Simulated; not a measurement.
The einsteinium ion Es6+, configuration [Rn] 5f7. Calculated with a radial shooting solver on a logarithmic mesh with Libxc functionals: Dirac Kohn-Sham, exchange-only PBE, spin-unpolarised, spherical densities, finite nucleus; open shells fill j = l - 1/2 first; Fermi nuclear charge, rms radius 5.85 fm (estimated from 0.836 A^(1/3) + 0.57 fm).

Normalised radial functions P(r) = r R(r) (large component), r in bohr:

```
   r/bohr * 5d3/2, o 5f7/2, + 6d3/2 (the largest magnitude, 1.37, reaches the edge; | marks zero, & curves that meet)
 0.001244                             &
 0.001673                             &
 0.002249                             &
 0.003048                             &
 0.004098                             &
 0.005509                             &
 0.007407                             &
  0.01004                             &
   0.0135                             &*
  0.01815                             o+*
  0.02459                             o+ *
  0.03306                             o +  *
  0.04445                             |o +   *
  0.05976                             | o +     *
    0.081                             |  o+      *
   0.1089                             |  +  o*
   0.1464                           *+|        o
   0.1968                *       +    |          o
   0.2668              *         +    |         o
   0.3587                           * + o
   0.4822                    o        |      +         *
   0.6483          o                  |       +                  *
   0.8787        o                    +                     *
    1.181            o     +          |          *
    1.588            +      o         |  *
    2.153               +         o   *
    2.894                      +     o*
    3.891                           + &
    5.231                             &
```

5d3/2: eigenvalue -223.62 eV, 2 radial nodes at r = 0.138, 0.372 bohr, <r> = 0.735 bohr, 90 % of the charge inside 1.06 bohr. 5f7/2: eigenvalue -83.253 eV, 1 radial node at r = 0.379 bohr, <r> = 1.00 bohr, 90 % of the charge inside 1.54 bohr. 6d3/2 (empty): eigenvalue -61.069 eV, 3 radial nodes at r = 0.137, 0.359, 0.879 bohr, <r> = 1.86 bohr, 90 % of the charge inside 2.67 bohr.

Time and hardware: the run behind this took 0.22 s (wall time) on one thread (processor not recorded).
